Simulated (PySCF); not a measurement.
Several orderings of computed values.

Each SMILES stands for a single optimised conformer of the isolated species, non-relativistic unless stated. Electronic properties by PySCF.

Dipoles, sizes and rotational constants follow the conformer. The torsions of the flexible species, by atom-mapped SMILES:
- `[CH3:1][CH:2]([CH3:3])[c:4]1[cH:5][c:6]([Cl:7])[cH:8][cH:9][p:10]1`: C1–C2–C4–C5 -62°
- `[CH3:1][C:2]#[C:3][SiH2:4]/[CH:5]=[CH:6]\[Si@@H:7]([Cl:8])[O:9][CH3:10]`: C3–Si4–C5–C6 -50°, C5–C6–Si7–Cl8 -145°, C6–Si7–O9–C10 178°
- `[CH:1]1=[CH:2][CH:3]1[O:4][CH:5]1[CH2:6][SiH2:7][CH2:8]1`: C2–C3–O4–C5 -136°, C3–O4–C5–C6 173°
- `[CH3:1][S:2][S:3][CH3:4]`: C1–S2–S3–C4 91°
- `[H]/[N:10]=[CH:9]/[C:6]([SiH2:5][C:3]([O:2][CH3:1])=[O:4])([CH3:7])[CH3:8]`: C1–O2–C3–O4 0°, O2–C3–Si5–C6 119°, C3–Si5–C6–C7 66°, Si5–C6–C9–N10 -96°
- `[CH3:1][c:2]1[cH:3][p:4][c:5]([F:6])[n:7][c:8]1[CH:9]=[O:10]`: N7–C8–C9–O10 180°
- `[CH:1]#[C:2][c:3]1[cH:4][cH:5][c:6]([CH2:7][CH3:8])[cH:9][p:10]1`: C5–C6–C7–C8 -91°

The conformers of `CC(=O)N[SiH]1CCOCC1` aren't listed.

Problem. Rank by smallest rotational constant, highest first (GFN2-xTB).
A. `CSSC` (C2H6S2)
B. `CC#C[SiH2]/C=C\[Si@@H](Cl)OC` (C6H11ClOSi2)
C. `CC(C)c1cc(Cl)ccp1` (C8H10ClP)
D. `[H]/N=C/C(C)(C)[SiH2]C(=O)OC` (C6H13NO2Si)
E. `C1=CC1OC1C[SiH2]C1` (C6H10OSi)

Solution. A (2.581 GHz), E (0.792 GHz), D (0.642 GHz), C (0.512 GHz), B (0.435 GHz).

Problem. Rank by lowest singlet excitation, highest first (TDDFT B3LYP/def2-SVPD at GFN2-xTB geometries).
A. `C1C(C=1)OC1C[SiH2]C1`
B. `Cc1cpc(F)nc1C=O`
C. `C[C@H]1SC1(C#N)C#N`
D. `Cc1c(F)ccc[n+]1[O-]`

Solution. A (5.53 eV), D (4.31 eV), C (3.99 eV), B (3.03 eV).

Problem. By how much do the two ends of that ranking differ?

Solution. By 2.50 eV, between `C1=CC1OC1C[SiH2]C1` and `Cc1cpc(F)nc1C=O`.

Problem. Rank by HOMO–LUMO gap, highest first (PBE0/pcSseg-1 at GFN2-xTB geometries).
A. `CSSC` (C2H6S2)
B. `CC#C[SiH2]/C=C\[Si@@H](Cl)OC` (C6H11ClOSi2)
C. `c1pc(C#C)ccc1CC` (C9H9P)
D. `ClC1=NNC2=CC=CC=C21` (C7H5ClN2)

Solution. A (6.75 eV), B (6.47 eV), D (5.48 eV), C (4.96 eV).

Problem. Rank by HOMO energy, highest first (PBE0/pcSseg-1 at GFN2-xTB geometries).
A. `CC(C)C1=PC=CC(Cl)=C1` (C8H10ClP)
B. `Clc1n[nH]c2ccccc12` (C7H5ClN2)
C. `O1CC[SiH](CC1)NC(C)=O` (C6H13NO2Si)
D. `CSSC` (C2H6S2)
E. `[H]/N=C/C(C)(C)[SiH2]C(=O)OC` (C6H13NO2Si)
F. `CC#C[SiH2]/C=C\[Si@@H](Cl)OC` (C6H11ClOSi2)

Solution. B (-6.64 eV), D (-6.86 eV), A (-6.97 eV), C (-7.20 eV), E (-7.33 eV), F (-7.58 eV).

Problem. Give the two extremes of that set in hartree.

Solution. `CC#C[SiH2]/C=C\[Si@@H](Cl)OC`: -0.278 Eh; `Clc1n[nH]c2ccccc12`: -0.244 Eh.

Problem. Rank by electronic spatial extent ⟨r²⟩ about the centre of nuclear charge, lowest first (B3LYP/def2-SVPD at GFN2-xTB geometries).
A. `C1=CC1OC1C[SiH2]C1`
B. `Cc1cpc(F)nc1C=O`
C. `C[C@H]1SC1(C#N)C#N`
D. `CC1=C(F)C=CC=[N+]1[O-]`

Solution. C (1025 bohr²), D (1051 bohr²), A (1469 bohr²), B (1664 bohr²).

Problem. Rank by dipole moment, highest first (PBE0/pcSseg-1 at GFN2-xTB geometries).
A. `CSSC` (C2H6S2)
B. `Clc1n[nH]c2ccccc12` (C7H5ClN2)
C. `[H]/N=C/C(C)(C)[SiH2]C(=O)OC` (C6H13NO2Si)
D. `CC(C)c1cc(Cl)ccp1` (C8H10ClP)
E. `c1cc(cpc1C#C)CC` (C9H9P)

Solution. B (3.25 D), E (2.37 D), A (2.16 D), C (1.50 D), D (0.72 D).

Wall time of the runs: TDDFT B3LYP/def2-SVPD (4 runs, 12 to 18 atoms), 44 to 61 s each; PBE0/pcSseg-1 NMR shielding (7 runs, 10 to 23 atoms), 11 s to 2.5 min each. They ran on one thread of various Arm Neoverse and Intel Xeon processors (where recorded). Each time covers all that its run computed. Some hosts were shared, so the times are rough.
